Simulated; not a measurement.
Consider the redistribution: `[CH3][Hf]([F])([F])[F]` + `C[Si](C)(O)Cl` → `[F][Hf]([F])([F])[Cl]` + `C[Si](C)(C)O`.

Program: an electronic-structure code. Geometries: PBE0-D4/def2-TZVP. ΔE: electronic, gas phase. CCSD(T)/CBS adds triple-zeta CCSD(T) − MP2 to the extrapolated MP2 energy (def2 sets, frozen cores). Functionals use def2-TZVPP. Elements past krypton have def2 core potentials. For Hf outer-core shells are correlated without core-valence functions, which leaves a few kJ/mol of doubt a bond. Each species was taken in one conformer, which may not be the lowest.

`[CH3][Hf]([F])([F])[F]`:

Z-matrix (Å, degrees):
```
C
Hf 1 2.202
H 1 1.096 2 111.3
H 1 1.096 2 111.3 3 -120.0
H 1 1.096 2 111.3 3 120.0
F 2 1.902 1 106.2 3 179.7
F 2 1.902 1 106.2 3 -60.3
F 2 1.902 1 106.3 3 59.7
```

`C[Si](C)(O)Cl`:

```xyz
12

C     0.758   -0.621    1.279
Si    0.160    0.415   -0.141
C    -0.977   -0.480   -1.291
O    -0.643    1.754    0.364
Cl    1.849    1.012   -1.189
H     1.292   -1.502    0.917
H     1.439   -0.055    1.919
H    -0.087   -0.954    1.887
H    -0.498   -1.376   -1.692
H    -1.258    0.164   -2.126
H    -1.888   -0.779   -0.766
H    -0.148    2.423    0.839
```

`[F][Hf]([F])([F])[Cl]`:

```xyz
5

F    -0.103   -0.632   -1.809
Hf    0.059   -0.047   -0.018
F     0.070   -1.558    1.119
F     1.698    0.876    0.177
Cl   -1.725    1.360    0.532
```

`C[Si](C)(C)O`:

Cartesian coordinates in Å:
```
C -0.611 -0.559 1.566
Si 0.262 0.133 0.064
C 0.398 -1.200 -1.241
C -0.633 1.625 -0.599
O 1.769 0.691 0.478
H -0.077 -1.420 1.979
H -1.622 -0.892 1.313
H -0.693 0.195 2.353
H 0.948 -2.070 -0.869
H 0.918 -0.829 -2.127
H -0.592 -1.547 -1.552
H -1.650 1.369 -0.906
H -0.110 2.037 -1.465
H -0.696 2.408 0.160
H 2.388 0.059 0.845
```

```tsv
level	ΔE (eV)
r2SCANh-D4	-0.81
BHLYP-D4	-0.82
CAM-B3LYP-D4	-0.81
ωB97X-V	-0.81
ωB97M-V	-0.78
PBE	-0.76
r2SCAN	-0.81
BHLYP	-0.82
```

(1) What does CCSD(T)/CBS give? (An estimate is asked.)

(2) What do rigid-rotor, harmonic-oscillator terms from PBE0-D4/def2-TZVP frequencies (298.15 K, 1 bar) make of the CCSD(T)/CBS value? (Best estimate.)

Largest T1 diagnostic among the species: 0.016.

Answers

(1) The program gave: -0.78 eV. The listed levels differ from it by -0.03, -0.04, -0.03, -0.03, 0.00, 0.02, -0.03, -0.04 eV.

(2) The calculation gave: ΔZPE = +0.04 eV, ΔH = -0.75 eV, ΔS = -8 J/(mol·K), ΔG = -0.72 eV.

In def2-TZVPP, CCSD(T) changes the Hartree–Fock value by +0.06 eV (the triples alone add −0.00 eV) and MP2 changes it by +0.07 eV. Leaving LDA and LC-ωPBE aside and taking each functional with its dispersion term where it has one, the values, not all of them listed here, spread over 0.06 eV, from B97M-V to PBE-D4.

CCSD(T)/CBS has its own doubt, a few kJ/mol and more with outer-core shells, so smaller differences from it don't rank the levels.

Wall times of runs on species here (5 to 15 atoms): PBE-D4/def2-TZVPP single point (4 runs), 1.4 to 8 s each on 2 to 4 threads; PBE0-D4/def2-TZVPP single point (4 runs), 1.6 to 9 s each on 2 to 4 threads; B3LYP-D4/def2-TZVPP single point (4 runs), 2.3 to 15 s each on 2 to 4 threads; wB97X-V/def2-TZVPP single point (4 runs), 4.7 to 19 s each on 2 to 4 threads; PBE0-D4/def2-TZVP relaxation (4 runs), 8.5 to 43 s each on 2 to 4 threads, plus one NVIDIA H100 GPU for one of the runs; CCSD(T)/def2-TZVPP single point (4 runs), 6.5 s to 3 min each on 2 to 4 threads, plus one NVIDIA H100 GPU for one of the runs. The processor was Arm Neoverse V2 (where recorded). Some hosts and some GPUs were shared, so the times are rough. The program was a development build.
